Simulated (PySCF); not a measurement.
PySCF job for SeCl3, SMILES Cl[Se+](Cl)Cl, charge +1, PBE/def2-TZVPD. Coordinates come from a ωB97X-D3(BJ)/def2-SVP optimisation. The spin state was assumed, not searched. The isomer is the one that the SMILES or the coordinates give; other isomers of the formula were not compared.

```python
import numpy as np
from pyscf import gto, scf, dft, lo
from pyscf.data import radii
from pyscf.prop.polarizability import rks as pol

mol = gto.M(
    atom='''
    Se   -0.00000000    0.00000000    0.57228898
    Cl    1.62553138   -0.93850098   -0.38152598
    Cl   -1.62553137   -0.93850098   -0.38152599
    Cl    0.00000000    1.87700195   -0.38152599
    ''',
    basis='def2-TZVPD',
    charge=1,
    spin=0,
    symmetry=True,
    max_memory=1600,
    verbose=4,
)
mf = dft.RKS(mol, xc='pbe').density_fit(auxbasis='def2-universal-jkfit')
mf.grids.level = 3
mf.conv_tol = 1e-10
mf.max_cycle = 100
mf.kernel()
mf.analyze()

# [left out here: the lines that compute and print the populations, bond orders and multipoles]
```

Log of the run:

```
[...]
MO #116 (A' #71), energy= 0.883096144136429 occ= 0
MO #117 (A" #46), energy= 0.883096171456884 occ= 0
MO #118 (A' #72), energy= 0.917756256471215 occ= 0
MO #119 (A' #73), energy= 0.965015222682393 occ= 0
MO #120 (A" #47), energy= 0.965015650279582 occ= 0
MO #121 (A' #74), energy= 0.998306048402682 occ= 0
MO #122 (A" #48), energy= 0.998306109909655 occ= 0
MO #123 (A" #49), energy= 1.00900962014447 occ= 0
MO #124 (A' #75), energy= 1.06769624441706 occ= 0
MO #125 (A' #76), energy= 1.12251151733532 occ= 0
MO #126 (A" #50), energy= 1.12251159981773 occ= 0
MO #127 (A' #77), energy= 1.18405754336806 occ= 0
MO #128 (A" #51), energy= 1.19551512125756 occ= 0
MO #129 (A' #78), energy= 1.19551534299167 occ= 0
MO #130 (A' #79), energy= 1.50457671596944 occ= 0
MO #131 (A' #80), energy= 1.58283013851638 occ= 0
MO #132 (A" #52), energy= 1.58283148288136 occ= 0
MO #133 (A' #81), energy= 1.60760770756574 occ= 0
MO #134 (A" #53), energy= 1.60760899798392 occ= 0
MO #135 (A' #82), energy= 1.61277152265245 occ= 0
MO #136 (A" #54), energy= 1.6205466128583 occ= 0
MO #137 (A" #55), energy= 1.63953941283467 occ= 0
MO #138 (A' #83), energy= 1.63953984135233 occ= 0
MO #139 (A' #84), energy= 1.659962159244 occ= 0
MO #140 (A' #85), energy= 1.66097380993124 occ= 0
MO #141 (A" #56), energy= 1.66097394148139 occ= 0
MO #142 (A" #57), energy= 1.67061512552768 occ= 0
MO #143 (A' #86), energy= 1.67838774761048 occ= 0
MO #144 (A" #58), energy= 1.67838901941585 occ= 0
MO #145 (A' #87), energy= 1.68552038025749 occ= 0
MO #146 (A" #59), energy= 1.68663267590235 occ= 0
MO #147 (A' #88), energy= 1.68663509213594 occ= 0
MO #148 (A" #60), energy= 1.75953660714882 occ= 0
MO #149 (A' #89), energy= 1.7673178585829 occ= 0
MO #150 (A" #61), energy= 1.76732131535896 occ= 0
MO #151 (A' #90), energy= 1.76842621619548 occ= 0
MO #152 (A" #62), energy= 1.76842969351814 occ= 0
MO #153 (A" #63), energy= 1.7691139699848 occ= 0
MO #154 (A" #64), energy= 1.77170038289363 occ= 0
MO #155 (A' #91), energy= 1.77170053335429 occ= 0
MO #156 (A' #92), energy= 1.78292148594844 occ= 0
MO #157 (A" #65), energy= 1.82212534879678 occ= 0
MO #158 (A' #93), energy= 1.82212594158329 occ= 0
MO #159 (A' #94), energy= 1.87986743887464 occ= 0
MO #160 (A' #95), energy= 2.0145375071687 occ= 0
MO #161 (A" #66), energy= 2.01453787129549 occ= 0
MO #162 (A' #96), energy= 2.01703224021799 occ= 0
MO #163 (A" #67), energy= 2.03935958273414 occ= 0
MO #164 (A' #97), energy= 2.03936107266608 occ= 0
MO #165 (A" #68), energy= 2.07744372577253 occ= 0
MO #166 (A' #98), energy= 2.1081206599627 occ= 0
MO #167 (A" #69), energy= 2.10984546355224 occ= 0
MO #168 (A" #70), energy= 2.11310474270733 occ= 0
MO #169 (A' #99), energy= 2.11310491202463 occ= 0
MO #170 (A' #100), energy= 2.18043512720223 occ= 0
MO #171 (A" #71), energy= 2.18043549344901 occ= 0
MO #172 (A' #101), energy= 2.19971945162369 occ= 0
MO #173 (A' #102), energy= 2.29753105282327 occ= 0
MO #174 (A" #72), energy= 2.29753143353403 occ= 0
MO #175 (A" #73), energy= 2.76995357686576 occ= 0
MO #176 (A' #103), energy= 2.769954294248 occ= 0
MO #177 (A' #104), energy= 2.81749887974777 occ= 0
MO #178 (A" #74), energy= 3.26532076792227 occ= 0
MO #179 (A' #105), energy= 3.26532273482703 occ= 0
MO #180 (A' #106), energy= 3.2895703733091 occ= 0
MO #181 (A" #75), energy= 3.77308454650177 occ= 0
MO #182 (A' #107), energy= 3.77308912415443 occ= 0
MO #183 (A' #108), energy= 6.35972895092077 occ= 0
MO #184 (A" #76), energy= 10.3826488533035 occ= 0
MO #185 (A" #77), energy= 10.3833451842923 occ= 0
MO #186 (A' #109), energy= 10.38336093453 occ= 0
MO #187 (A' #110), energy= 10.4203556034099 occ= 0
MO #188 (A' #111), energy= 10.422550811152 occ= 0
MO #189 (A" #78), energy= 10.4225712468537 occ= 0
MO #190 (A' #112), energy= 10.6878270308939 occ= 0
MO #191 (A' #113), energy= 10.7326098728389 occ= 0
MO #192 (A" #79), energy= 10.7326187618349 occ= 0
MO #193 (A' #114), energy= 24.5823359298211 occ= 0
MO #194 (A' #115), energy= 25.026206568811 occ= 0
MO #195 (A" #80), energy= 25.0262065769784 occ= 0
 ** Mulliken pop on meta-lowdin orthogonal AOs  **
 ** Mulliken pop  **
pop of  0 Se 1s           1.99997
pop of  0 Se 2s           1.99959
pop of  0 Se 3s           1.99863
pop of  0 Se 4s           1.80622
pop of  0 Se 5s           0.00466
pop of  0 Se 6s           0.00119
pop of  0 Se 7s           0.00057
pop of  0 Se 2px          1.99998
pop of  0 Se 2py          1.99998
pop of  0 Se 2pz          1.99998
pop of  0 Se 3px          1.99973
pop of  0 Se 3py          1.99973
pop of  0 Se 3pz          1.99976
pop of  0 Se 4px          0.89657
pop of  0 Se 4py          0.89657
pop of  0 Se 4pz          1.23558
pop of  0 Se 5px          0.01424
pop of  0 Se 5py          0.01424
pop of  0 Se 5pz          0.01091
pop of  0 Se 6px          0.00306
pop of  0 Se 6py          0.00306
pop of  0 Se 6pz          0.00051
pop of  0 Se 7px          0.00117
pop of  0 Se 7py          0.00117
pop of  0 Se 7pz          0.00026
pop of  0 Se 3dxy         1.99981
pop of  0 Se 3dyz         1.99983
pop of  0 Se 3dz^2        1.99984
pop of  0 Se 3dxz         1.99983
pop of  0 Se 3dx2-y2      1.99981
pop of  0 Se 4dxy         0.01703
pop of  0 Se 4dyz         0.01519
pop of  0 Se 4dz^2        0.01644
pop of  0 Se 4dxz         0.01519
pop of  0 Se 4dx2-y2      0.01703
pop of  0 Se 5dxy         0.00114
pop of  0 Se 5dyz         0.00041
pop of  0 Se 5dz^2        0.00032
pop of  0 Se 5dxz         0.00041
pop of  0 Se 5dx2-y2      0.00114
pop of  0 Se 6dxy         0.00116
pop of  0 Se 6dyz         0.00060
pop of  0 Se 6dz^2        0.00069
pop of  0 Se 6dxz         0.00060
pop of  0 Se 6dx2-y2      0.00116
pop of  0 Se 7dxy         0.00060
pop of  0 Se 7dyz         0.00043
pop of  0 Se 7dz^2        0.00037
pop of  0 Se 7dxz         0.00043
pop of  0 Se 7dx2-y2      0.00060
pop of  0 Se 4f-3         0.00145
pop of  0 Se 4f-2         0.00103
pop of  0 Se 4f-1         0.00134
pop of  0 Se 4f+0         0.00126
pop of  0 Se 4f+1         0.00134
pop of  0 Se 4f+2         0.00103
pop of  0 Se 4f+3         0.00180
pop of  1 Cl 1s           1.99999
pop of  1 Cl 2s           1.99963
pop of  1 Cl 3s           1.92734
pop of  1 Cl 4s           0.00317
pop of  1 Cl 5s           0.00050
pop of  1 Cl 6s           0.00009
pop of  1 Cl 2px          1.99987
pop of  1 Cl 2py          1.99989
pop of  1 Cl 2pz          1.99989
pop of  1 Cl 3px          1.49358
pop of  1 Cl 3py          1.75457
pop of  1 Cl 3pz          1.77233
pop of  1 Cl 4px          0.00533
pop of  1 Cl 4py          0.00425
pop of  1 Cl 4pz          0.00439
pop of  1 Cl 5px          0.00040
pop of  1 Cl 5py          0.00051
pop of  1 Cl 5pz          0.00071
pop of  1 Cl 6px          0.00024
pop of  1 Cl 6py          0.00026
pop of  1 Cl 6pz          0.00034
pop of  1 Cl 7px          0.00021
pop of  1 Cl 7py          0.00012
pop of  1 Cl 7pz          0.00014
pop of  1 Cl 3dxy         0.00756
pop of  1 Cl 3dyz         0.00342
pop of  1 Cl 3dz^2        0.00412
pop of  1 Cl 3dxz         0.00705
pop of  1 Cl 3dx2-y2      0.00644
pop of  1 Cl 4dxy         0.00081
pop of  1 Cl 4dyz         0.00051
pop of  1 Cl 4dz^2        0.00094
pop of  1 Cl 4dxz         0.00066
pop of  1 Cl 4dx2-y2      0.00112
pop of  1 Cl 5dxy         0.00027
pop of  1 Cl 5dyz         0.00028
pop of  1 Cl 5dz^2        0.00031
pop of  1 Cl 5dxz         0.00043
pop of  1 Cl 5dx2-y2      0.00035
pop of  1 Cl 4f-3         0.00046
pop of  1 Cl 4f-2         0.00052
pop of  1 Cl 4f-1         0.00013
pop of  1 Cl 4f+0         0.00024
pop of  1 Cl 4f+1         0.00038
pop of  1 Cl 4f+2         0.00035
pop of  1 Cl 4f+3         0.00038
pop of  2 Cl 1s           1.99999
pop of  2 Cl 2s           1.99963
pop of  2 Cl 3s           1.92734
pop of  2 Cl 4s           0.00317
pop of  2 Cl 5s           0.00050
pop of  2 Cl 6s           0.00009
pop of  2 Cl 2px          1.99987
pop of  2 Cl 2py          1.99989
pop of  2 Cl 2pz          1.99989
pop of  2 Cl 3px          1.49358
pop of  2 Cl 3py          1.75457
pop of  2 Cl 3pz          1.77233
pop of  2 Cl 4px          0.00533
pop of  2 Cl 4py          0.00425
pop of  2 Cl 4pz          0.00439
pop of  2 Cl 5px          0.00040
pop of  2 Cl 5py          0.00051
pop of  2 Cl 5pz          0.00071
pop of  2 Cl 6px          0.00024
pop of  2 Cl 6py          0.00026
pop of  2 Cl 6pz          0.00034
pop of  2 Cl 7px          0.00021
pop of  2 Cl 7py          0.00012
pop of  2 Cl 7pz          0.00014
pop of  2 Cl 3dxy         0.00756
pop of  2 Cl 3dyz         0.00342
pop of  2 Cl 3dz^2        0.00412
pop of  2 Cl 3dxz         0.00705
pop of  2 Cl 3dx2-y2      0.00644
pop of  2 Cl 4dxy         0.00081
pop of  2 Cl 4dyz         0.00051
pop of  2 Cl 4dz^2        0.00094
pop of  2 Cl 4dxz         0.00066
pop of  2 Cl 4dx2-y2      0.00112
pop of  2 Cl 5dxy         0.00027
pop of  2 Cl 5dyz         0.00028
pop of  2 Cl 5dz^2        0.00031
pop of  2 Cl 5dxz         0.00043
pop of  2 Cl 5dx2-y2      0.00035
pop of  2 Cl 4f-3         0.00046
pop of  2 Cl 4f-2         0.00052
pop of  2 Cl 4f-1         0.00013
pop of  2 Cl 4f+0         0.00024
pop of  2 Cl 4f+1         0.00038
pop of  2 Cl 4f+2         0.00035
pop of  2 Cl 4f+3         0.00038
pop of  3 Cl 1s           1.99999
pop of  3 Cl 2s           1.99963
pop of  3 Cl 3s           1.92734
pop of  3 Cl 4s           0.00317
pop of  3 Cl 5s           0.00050
pop of  3 Cl 6s           0.00009
pop of  3 Cl 2px          1.99990
pop of  3 Cl 2py          1.99986
pop of  3 Cl 2pz          1.99989
pop of  3 Cl 3px          1.88506
pop of  3 Cl 3py          1.36309
pop of  3 Cl 3pz          1.77233
pop of  3 Cl 4px          0.00370
pop of  3 Cl 4py          0.00587
pop of  3 Cl 4pz          0.00439
pop of  3 Cl 5px          0.00056
pop of  3 Cl 5py          0.00035
pop of  3 Cl 5pz          0.00071
pop of  3 Cl 6px          0.00027
pop of  3 Cl 6py          0.00022
pop of  3 Cl 6pz          0.00034
pop of  3 Cl 7px          0.00008
pop of  3 Cl 7py          0.00025
pop of  3 Cl 7pz          0.00014
pop of  3 Cl 3dxy         0.00588
pop of  3 Cl 3dyz         0.00887
pop of  3 Cl 3dz^2        0.00412
pop of  3 Cl 3dxz         0.00160
pop of  3 Cl 3dx2-y2      0.00812
pop of  3 Cl 4dxy         0.00128
pop of  3 Cl 4dyz         0.00073
pop of  3 Cl 4dz^2        0.00094
pop of  3 Cl 4dxz         0.00043
pop of  3 Cl 4dx2-y2      0.00065
pop of  3 Cl 5dxy         0.00039
pop of  3 Cl 5dyz         0.00050
pop of  3 Cl 5dz^2        0.00031
pop of  3 Cl 5dxz         0.00021
pop of  3 Cl 5dx2-y2      0.00023
pop of  3 Cl 4f-3         0.00046
pop of  3 Cl 4f-2         0.00027
pop of  3 Cl 4f-1         0.00050
pop of  3 Cl 4f+0         0.00024
pop of  3 Cl 4f+1         0.00001
pop of  3 Cl 4f+2         0.00060
pop of  3 Cl 4f+3         0.00038
 [note: PySCF takes these on meta-Lowdin orbitals]
 ** Mulliken atomic charges  **
charge of    0Se =      1.01337
charge of    1Cl =     -0.00446
charge of    2Cl =     -0.00446
charge of    3Cl =     -0.00446

WARN: System has nonzero charge 1; the dipole moment is origin-dependent.
Location of origin: [0. 0. 0.]

Dipole moment(X, Y, Z, Debye):  0.00002,  0.00001,  0.62441
Mulliken charges [0.8432 0.0523 0.0523 0.0523] spin [0. 0. 0. 0.]
lowdin charges [0.2274 0.2575 0.2575 0.2575] spin [0. 0. 0. 0.]
meta_lowdin charges [ 1.0134 -0.0045 -0.0045 -0.0045] spin [0. 0. 0. 0.]
IAO charges [ 1.0694 -0.0231 -0.0231 -0.0231] spin [0. 0. 0. 0.]
bond order Se1-Cl2: Mayer 1.102, Wiberg (Lowdin) 2.206
bond order Se1-Cl3: Mayer 1.102, Wiberg (Lowdin) 2.206
bond order Cl2-Cl3: Mayer 0.093, Wiberg (Lowdin) 0.377
bond order Se1-Cl4: Mayer 1.102, Wiberg (Lowdin) 2.206
bond order Cl2-Cl4: Mayer 0.093, Wiberg (Lowdin) 0.377
bond order Cl3-Cl4: Mayer 0.093, Wiberg (Lowdin) 0.377
dipole / D [0.     0.     0.6244] traceless quadrupole (Buckingham) / D A [[ 2.3689 -0.     -0.    ]
 [-0.      2.3689 -0.    ]
 [-0.     -0.     -4.7378]]
ESP charges [0.5312 0.1564 0.1564 0.1559]
Isotropic polarizability 67.5311512568
Polarizability anisotropy 27.5876015621
```

Self-consistency was reached.
